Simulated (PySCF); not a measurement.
The PySCF input for the dimethyl sulfide cation, with one C–H bond stretched to 1.3 times its relaxed length:
```python
from pyscf import gto, scf, dft

mol = gto.M(
    atom='''
C     1.280893    0.211694    0.683356
S     0.014998    0.283227   -0.566551
C    -1.303907   -0.646300    0.186007
H     1.542266   -0.823657    0.904808
H     2.157716    0.740657    0.316898
H     0.932316    0.678877    1.605392
H    -0.889156   -1.978777    0.437890
H    -2.153038   -0.652327   -0.493589
H    -1.596275   -0.196255    1.135370
''',
    basis='sto-3g',
    charge=1,
    spin=1,
    verbose=4,
)

mf = dft.UKS(mol)
mf.xc = 'tpss'
mf.kernel()
mf.analyze()
```

Problem. What total energy does TPSS/STO-3G in PySCF give?

Solution. -472.4325 Eh

Problem. Predict the nuclear repulsion energy from TPSS/STO-3G.

Solution. 110.7813 Eh

Problem. Predict the number of basis functions from TPSS/STO-3G.

Solution. 25

Problem. Give the <S^2> at the level TPSS/STO-3G.

Solution. 0.753

Problem. Give the HOMO energy at the level TPSS/STO-3G.

Solution. -12.50 eV

These values belong to the state on which the SCF converged, which isn't shown to be the lowest.
